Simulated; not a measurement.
All-electron atom: the astatine ion At13+ in [Xe] 4f14 5d4 (the NIST ground configuration).

Calculated with a radial shooting solver on a logarithmic mesh with Libxc functionals: non-relativistic Kohn-Sham, PBE, spin-polarised, spherical densities, point nucleus; open shells are filled with parallel spins first (spin-orbit coupling, left out, can overturn this in heavy ions); relativity is left out, which matters for an element this heavy.

Energy parts (hartree):
part                       energy
total                 -21219.0660
kinetic                21214.8184
electron-nucleus      -49822.1454
Hartree                 7763.7219
exchange-correlation    -375.4609

Orbitals (lengths in bohr, moments of r in powers of bohr; r(90%) holds 90 % of the orbital's charge):
orbital  occ.  eigenvalue (hartree)      <r^2>  r(90%)
1s up       1             -3138.202  0.0004233  0.0316
1s down     1             -3138.202  0.0004233  0.0316
2s up       1             -540.8572   0.006544   0.114
2s down     1             -540.8272   0.006543   0.114
2p up       3             -521.9424   0.004816   0.102
2p down     3             -521.9194   0.004816   0.102
3s up       1             -137.7367    0.03997   0.273
3s down     1             -137.7238    0.03996   0.273
3p up       3             -128.6627    0.03662   0.265
3p down     3             -128.6499    0.03662   0.265
3d up       5             -111.7355    0.02795   0.239
3d down     5             -111.7152    0.02795   0.239
4s up       1             -38.37197     0.1853   0.579
4s down     1             -38.35055     0.1852   0.578
4p up       3             -34.32069     0.1878   0.587
4p down     3             -34.29726     0.1877   0.587
4d up       5             -26.81795     0.1913   0.604
4d down     5             -26.78903     0.1910   0.603
4f up       7             -16.56081     0.1942   0.634
4f down     7             -16.52766     0.1932   0.632
5s up       1             -13.50434     0.7945    1.18
5s down     1             -13.33019     0.7916    1.18
5p up       3             -11.99244     0.8675    1.24
5p down     3             -11.81363     0.8657    1.24
5d up       4              -9.35898      1.061    1.39
5d down     0              -9.17741      1.065    1.40
6s up       0              -6.63859      2.690    2.15
6s down     0              -6.54318      2.715    2.16
6p up       0              -6.03337      2.995    2.27
6p down     0              -5.94378      3.023    2.28

The highest occupied level is 5d up at -254.67 eV. The electron density at the nucleus is 4.42e+05 e/bohr^3. The spin density at the nucleus is -4.497 e/bohr^3 (1s -0.141, 2s -0.730, 3s -0.670, 4s 0.578, 5s -3.533). Virial ratio -V/T = 2.00020.

Cost: the calculation behind this took 0.31 s on one thread (processor not recorded).
